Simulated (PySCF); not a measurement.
Simulated C 1s region for `[CH3][Cu]<-[As](C)(C)C` (Cu(AsMe3)Me), binding energy against the vacuum level.

Every computed line was given a Gaussian of 0.4 eV full width at half maximum and an area set by the number of equivalent atoms; the highest printed point is 100. Computed, not measured: delta-SCF UKS SCAN, pcX-2 on the ionised atom (unc-x2c-TZVPall on a metal), pcseg-1 elsewhere, spin-free X2C in PySCF 2.14.0.

```csv
binding energy (eV),intensity
287.4,0
287.5,1
287.6,4
287.7,10
287.8,22
287.9,32
288.0,33
288.1,25
288.2,13
288.3,5
288.4,1
288.5,0
288.6,0
288.7,0
288.8,0
288.9,0
289.0,0
289.1,0
289.2,0
289.3,0
289.4,0
289.5,0
289.6,0
289.7,0
289.8,0
289.9,0
290.0,0
290.1,0
290.2,0
290.3,3
290.4,11
290.5,32
290.6,66
290.7,97
290.8,100
290.9,73
291.0,38
291.1,14
291.2,4
291.3,1
```

Q: Count the maxima, the lines and the sites behind this envelope.

A: The curve has 2 maxima (at 288.0 and 290.8 eV). Under it lie 2 lines from 2 inequivalent carbon sites.

Q: Decompose the envelope and assign each component. Bonds: Cu1–As2, Cu1–C15, As2–C3, As2–C4, As2–C5. Hydrogens: H6, H7, H8 on C3; H9, H10, H11 on C4; H12, H13, H14 on C5; H16, H17, H18 on C15.

A: 
| position (eV) | relative area | line | atoms | environment |
| --- | --- | --- | --- | --- |
| 287.96 | 1 | C 1s | C15 | carbon bonded to Cu and 3 H |
| 290.76 | 3 | C 1s | C3/C4/C5 | carbon bonded to As and 3 H |

Q: What are the centre and the root-mean-square width of the whole band?

A: The area-weighted mean of the lines is 290.06 eV. Their own spread about it is 1.21 eV (rms) and each Gaussian has σ = 0.4/2.355 = 0.17 eV; the variances add, which gives 1.22 eV.

Lowest listed C 1s: C15, bonded to 3 H and Cu. Highest, 2.80 eV above it: C3/C4/C5, bonded to 3 H and As.

The curve has no shake-up lines and no vibrational structure. Atoms equivalent by their bonding share one computed value, that of the first of them. Isolated species at its PBE0-D3(BJ)/def2-SVP geometry, gas phase. Metal 2p energies of this one-determinant scheme are less reliable than its 1s energies.

Run time: the PySCF run behind this (18 atoms in its input) took 67 s of wall time on one thread of Arm Neoverse V1, with a peak memory of 0.83 GiB. The host was shared with other jobs, which can slow a run.
